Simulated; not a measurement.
Someone proposes this structure and relaxes it. [AlH4]−, start shape: square pyramidal with the centre at the apex.

```xyz
5

Al     0.0000     0.0000     0.5310
H      1.4234     0.0000    -0.1327
H      0.0000     1.4234    -0.1327
H     -1.4234     0.0000    -0.1327
H      0.0000    -1.4234    -0.1327
```
Charge -1, spin multiplicity 1.

### Question
Describe the outcome of relaxing it with frozen-core CCSD(T)/def2-TZVPD, restricted.

### Answer
After 15 energy evaluations the energy has fallen by 498.3 kJ/mol and the intended bonds are there, in a shape that is tetrahedral. The end point (Td): minimum.

Final distances Al1–H2 1.645 Å, Al1–H3 1.645 Å, Al1–H4 1.645 Å, Al1–H5 1.645 Å; angles at Al1 109, 109, 109, 109, 109, 109°.

Bonds are judged by distance (1.2 times the sum of covalent radii, 1.32 for bridging hydrogen, 1.5 where pieces are held stiffly; atoms across a flat four-ring of two O, N, S or halogen bridges, and doubly bridged s-block atoms, are not joined).
